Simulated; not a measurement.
Geometry optimisation of `BSC(O)OC`.

```yaml
crystal:
  periodic: [false, false, false]
  atoms:
    - {symbol: B, position_ang: [0.563400, -2.267619, 0.520756]}
    - {symbol: S, position_ang: [-0.674170, -1.413903, -0.402544]}
    - {symbol: C, position_ang: [0.214090, 0.244660, -0.887834]}
    - {symbol: O, position_ang: [0.403382, 0.312205, -2.239555]}
    - {symbol: O, position_ang: [-0.548226, 1.320054, -0.469119]}
    - {symbol: C, position_ang: [-0.630892, 1.503504, 0.934992]}
    - {symbol: H, position_ang: [1.643573, -1.749154, 0.735862]}
    - {symbol: H, position_ang: [0.282634, -3.375996, 0.926656]}
    - {symbol: H, position_ang: [1.207242, 0.176250, -0.384535]}
    - {symbol: H, position_ang: [-0.463279, 0.519244, -2.645092]}
    - {symbol: H, position_ang: [-1.211947, 2.428644, 1.105356]}
    - {symbol: H, position_ang: [0.379751, 1.618126, 1.390617]}
    - {symbol: H, position_ang: [-1.145057, 0.649085, 1.429339]}
basis:
  gaussian: {orbitals: def2-TZVP}
hamiltonian: {xc: pbe0, dispersion: d4}
relax: {f_tol: 0.005, max_steps: 150}
```

```sh
$ dft run in.yaml --threads 2 --pin off --events-out ev --progress --plain --max-ram 32768MiB --backend cuda --devices 0, --max-vram 18GiB
```

Output, abridged:

```
Functional definition: PBE0
mean field -17785.03004553 eV, -653.5877990470 hartree, gradient 2.8e-5 eV, S^2 0.000000; 0 other end points of the search recorded, 0 dependent functions left out
relax step   1: F+E_penalty+E_count = -17785.26768698 eV  Δ(F+E_penalty+E_count) = +0.000e0 eV  max|allowed force component| = 7.479e-1 eV/Å  Δτ_max = 0.0000 Å  (29 SCF iters, accepted)
mean field -17785.08763963 eV, -653.5899155911 hartree, gradient 9.4e-6 eV, S^2 0.000000; 0 other end points of the search recorded, 0 dependent functions left out
relax step   2: F+E_penalty+E_count = -17785.32682894 eV  Δ(F+E_penalty+E_count) = -5.914e-2 eV  max|allowed force component| = 3.378e-1 eV/Å  Δτ_max = 0.0335 Å  (33 SCF iters, accepted)
mean field -17785.09817382 eV, -653.5903027155 hartree, gradient 9.4e-6 eV, S^2 0.000000; 0 other end points of the search recorded, 0 dependent functions left out
relax step   3: F+E_penalty+E_count = -17785.33807003 eV  Δ(F+E_penalty+E_count) = -1.124e-2 eV  max|allowed force component| = 1.727e-1 eV/Å  Δτ_max = 0.0223 Å  (32 SCF iters, accepted)
mean field -17785.09920549 eV, -653.5903406287 hartree, gradient 9.3e-6 eV, S^2 0.000000; 0 other end points of the search recorded, 0 dependent functions left out
relax step   4: F+E_penalty+E_count = -17785.33909768 eV  Δ(F+E_penalty+E_count) = -1.028e-3 eV  max|allowed force component| = 1.071e-1 eV/Å  Δτ_max = 0.0233 Å  (33 SCF iters, accepted)
mean field -17785.09524759 eV, -653.5901951783 hartree, gradient 9.2e-6 eV, S^2 0.000000; 0 other end points of the search recorded, 0 dependent functions left out
relax step   5: F+E_penalty+E_count = -17785.33497098 eV  Δ(F+E_penalty+E_count) = +4.127e-3 eV  max|allowed force component| = 2.425e-1 eV/Å  Δτ_max = 0.0408 Å  (33 SCF iters, rejected (line search))
mean field -17785.10057525 eV, -653.5903909663 hartree, gradient 9.2e-6 eV, S^2 0.000000; 0 other end points of the search recorded, 0 dependent functions left out
relax step   6: F+E_penalty+E_count = -17785.34043997 eV  Δ(F+E_penalty+E_count) = -1.342e-3 eV  max|allowed force component| = 3.321e-2 eV/Å  Δτ_max = 0.0204 Å  (33 SCF iters, accepted)
mean field -17785.10064076 eV, -653.5903933738 hartree, gradient 9.1e-6 eV, S^2 0.000000; 0 other end points of the search recorded, 0 dependent functions left out
relax step   7: F+E_penalty+E_count = -17785.34052452 eV  Δ(F+E_penalty+E_count) = -8.456e-5 eV  max|allowed force component| = 1.316e-2 eV/Å  Δτ_max = 0.0018 Å  (34 SCF iters, accepted)
mean field -17785.10068183 eV, -653.5903948829 hartree, gradient 9.1e-6 eV, S^2 0.000000; 0 other end points of the search recorded, 0 dependent functions left out
relax step   8: F+E_penalty+E_count = -17785.34056776 eV  Δ(F+E_penalty+E_count) = -4.324e-5 eV  max|allowed force component| = 7.118e-3 eV/Å  Δτ_max = 0.0033 Å  (34 SCF iters, accepted)
mean field -17785.10070764 eV, -653.5903958315 hartree, gradient 9.1e-6 eV, S^2 0.000000; 0 other end points of the search recorded, 0 dependent functions left out
relax step   9: F+E_penalty+E_count = -17785.34058299 eV  Δ(F+E_penalty+E_count) = -1.523e-5 eV  max|allowed force component| = 3.473e-3 eV/Å  Δτ_max = 0.0056 Å  (34 SCF iters, accepted)
mean field -17785.10070764 eV, -653.5903958315 hartree, gradient 9.1e-6 eV, S^2 0.000000; 1 other end points of the search recorded, 0 dependent functions left out
Total energy: -17785.34061766 eV, -653.5992123621 hartree
Atom 0 at     0.559306    -2.240321     0.511498 Å, force     0.000594     0.001461    -0.000530 eV/Å
Atom 1 at    -0.648611    -1.390485    -0.430047 Å, force     0.002831     0.000469    -0.001781 eV/Å
Atom 2 at     0.196890     0.226238    -0.867335 Å, force     0.000024     0.000004     0.003473 eV/Å
Atom 3 at     0.406269     0.318024    -2.214572 Å, force    -0.001836     0.000293    -0.001309 eV/Å
Atom 4 at    -0.575460     1.291995    -0.458366 Å, force     0.000873     0.001739    -0.001004 eV/Å
Atom 5 at    -0.621293     1.486741     0.937840 Å, force    -0.000634    -0.000187    -0.001612 eV/Å
Atom 6 at     1.612547    -1.728509     0.749899 Å, force    -0.001361    -0.001709    -0.000249 eV/Å
Atom 7 at     0.276850    -3.330974     0.900278 Å, force    -0.000181    -0.001253     0.001559 eV/Å
Atom 8 at     1.172370     0.195702    -0.369513 Å, force    -0.000327    -0.000599    -0.001362 eV/Å
Atom 9 at    -0.441729     0.481240    -2.643506 Å, force     0.000682    -0.000295     0.000051 eV/Å
Atom 10 at    -1.182486     2.403833     1.107424 Å, force    -0.000152     0.000111     0.000059 eV/Å
Atom 11 at     0.388438     1.597872     1.350583 Å, force    -0.000187     0.000466     0.000319 eV/Å
Atom 12 at    -1.122591     0.653745     1.440716 Å, force    -0.000327    -0.000498     0.002387 eV/Å
Dipole moment:    -0.107257     0.284117     0.191389 e Å
```

Hardware: 2 threads of an AMD EPYC 7R13 on a shared host and a share of an NVIDIA H100 80 GB. Wall time 30 s, peak host memory 0.86 GiB.
